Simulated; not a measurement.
Program: an electronic-structure code.

Input file:

```yaml
crystal:
  periodic: [false, false, false]
  atoms:
    - { symbol: Ge, position_ang: [-0.147038, 0.043922, -0.095919] }
    - { symbol: O, position_ang: [-0.350511, 0.220367, 1.690905] }
    - { symbol: H, position_ang: [-0.24727, -0.631839, 2.157822] }
    - { symbol: O, position_ang: [1.594046, -0.074242, -0.563513] }
    - { symbol: H, position_ang: [1.968681, -0.9554, -0.368638] }
    - { symbol: H, position_ang: [-0.617193, 1.387686, -0.681245] }
    - { symbol: H, position_ang: [-0.915615, -1.223995, -0.590212] }
magnetization:
  spin_polarized: true
  initial_magnetization: 1
basis:
  gaussian: { orbitals: def2-SVP }
hamiltonian:
  xc: blyp
  dispersion: d4
md:
  timestep: 0.5
  n_steps: 25
  ensemble: nve
  temperature: 300.0
  initial_velocities: maxwell_boltzmann
  seed: 483420
```

Run as:

```bash
$ dft run input.yaml --threads 1 --pin off --max-ram 2048MiB --backend cpu --events-out ev --progress --plain --runs-dir out
```

Task: Does this input run?

Result: The input was rejected before any iteration.

```
Error: a molecule whose nuclei and cores have a total charge of 52 cannot have a net charge of 0 together with 1 unpaired electrons
```

Run time: the BLYP-D4/def2-SVP dynamics run behind this (7 atoms in its input) lasted 0.03 s of wall time on one thread of Arm Neoverse V2. The host was shared with other jobs. The program was a development build.
